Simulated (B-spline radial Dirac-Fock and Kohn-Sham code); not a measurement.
Hs⁹⁶⁺: scattering cross sections and density moments

System: the Hs⁹⁶⁺ ion, [Ne] 3s2 (predicted ground configuration).

Method: configuration-average Dirac-Fock orbitals. Computed with an atomic code on a B-spline grid.

```
Sum of ⟨r⟩                          : 0.5701 bohr
Sum of ⟨r²⟩                         : 0.04433 bohr²
Sum of ⟨1/r⟩                        : 668.00 per bohr
Langevin diamagnetic susceptibility : -0.0351 × 10⁻⁶ cm³/mol
Lamb shielding (α²/3)Σ⟨1/r⟩         : 11860 ppm
```

Coherent scattering is the Thomson cross section weighted by f₀², without anomalous dispersion; incoherent scattering is Klein-Nishina weighted by S. The Lamb formula is the non-relativistic shielding expression. Electron correlation is left out. A dash stands where the photon energy is too low for the impulse approximation behind that column.

| hν (keV) | coherent (b) | incoherent (b) | incoherent per electron (b) |
| --- | --- | --- | --- |
| 1 | 95.78 | – | – |
| 2 | 95.73 | – | – |
| 8.0478 | 94.71 | – | – |
| 17.4793 | 90.91 | – | – |
| 20 | 89.51 | – | – |
| 30 | 82.87 | – | – |
| 50 | 67.65 | – | – |
| 1000 | 1.159 | 2.314 | 0.193 |
